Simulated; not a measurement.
Values are calculated unless marked as measured or tabulated.
Cm LXXIV, 23 electrons, occupied as [Ar] 3d5 (the NIST ground configuration). Code: a radial shooting solver on a logarithmic mesh with Libxc functionals. Model: scalar-relativistic Kohn-Sham, exchange-only LDA, spin-polarised, spherical densities, point nucleus; open shells are filled with parallel spins first (spin-orbit coupling, left out, can overturn this in heavy ions).

Normalised radial functions P(r) = r R(r), r in bohr:

| r | 3s down | 3d down |
|---|---|---|
| 0.0007179 | 0.5499 | 0.0001 |
| 0.000891 | 0.6278 | 0.0001 |
| 0.001106 | 0.7129 | 0.0002 |
| 0.001373 | 0.8040 | 0.0003 |
| 0.001703 | 0.8989 | 0.0006 |
| 0.002097 | 0.9902 | 0.0010 |
| 0.002603 | 1.0795 | 0.0017 |
| 0.00323 | 1.1547 | 0.0030 |
| 0.004009 | 1.2042 | 0.0054 |
| 0.004976 | 1.2125 | 0.0094 |
| 0.006127 | 1.1640 | 0.0161 |
| 0.007604 | 1.0340 | 0.0281 |
| 0.009437 | 0.8022 | 0.0485 |
| 0.01171 | 0.4533 | 0.0830 |
| 0.01454 | -0.0129 | 0.1401 |
| 0.01804 | -0.5693 | 0.2324 |
| 0.02221 | -1.1269 | 0.3703 |
| 0.02757 | -1.6152 | 0.5843 |
| 0.03421 | -1.8529 | 0.8898 |
| 0.04246 | -1.6721 | 1.2969 |
| 0.0527 | -0.9681 | 1.7904 |
| 0.06541 | 0.2058 | 2.3120 |
| 0.08053 | 1.5252 | 2.7377 |
| 0.09995 | 2.6555 | 2.9587 |
| 0.124 | 3.1157 | 2.8305 |
| 0.154 | 2.7629 | 2.3312 |
| 0.1911 | 1.8709 | 1.5962 |
| 0.2371 | 0.9424 | 0.8690 |
| 0.292 | 0.3517 | 0.3699 |
| 0.3624 | 0.0843 | 0.1078 |
| 0.4497 | 0.0123 | 0.0203 |

3s down: eigenvalue -11343.7 eV, 2 radial nodes at r = 0.0145, 0.0632 bohr, <r> = 0.134 bohr, 90 % of the charge inside 0.196 bohr. 3d down (empty): eigenvalue -9180.4 eV, 0 radial nodes, <r> = 0.123 bohr, 90 % of the charge inside 0.189 bohr.

The calculation behind this took 0.18 s (wall time) on one thread (processor not recorded).
